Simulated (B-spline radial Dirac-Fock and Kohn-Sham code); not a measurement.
What relativity does to the binding energies of Md⁷⁰⁺

System: the Md⁷⁰⁺ ion, [Ar] 3d10 4s2 4p1.

Both columns are ΔSCF binding energies of the configuration average from a radial atomic solver: non-relativistic Hartree-Fock with a point nucleus, and Dirac-Fock with a finite nucleus and the Coulomb interaction alone, averaged over the two j levels with weights 2j+1.

```csv
shell,Hartree-Fock (eV),Dirac-Fock (eV),shift (eV),shift (%)
1s,127277.5,151374.6,+24097.14,+18.93
2s,26393.8,33275.3,+6881.42,+26.07
2p,25743.6,28215.0,+2471.41,+9.60
3s,10008.0,11946.8,+1938.81,+19.37
3p,9697.8,10506.7,+808.89,+8.34
3d,9148.4,9210.4,+61.93,+0.68
4s,5134.0,5862.4,+728.32,+14.19
4p,5009.5,5337.0,+327.50,+6.54
```

Relativity binds 1s, 2s, 2p, 3s, 3p, 3d, 4s, 4p more strongly, among those listed most of all 2s in relative terms.

Values without a named source are computed, but for edge energies of neutral atoms, which are taken from tables.
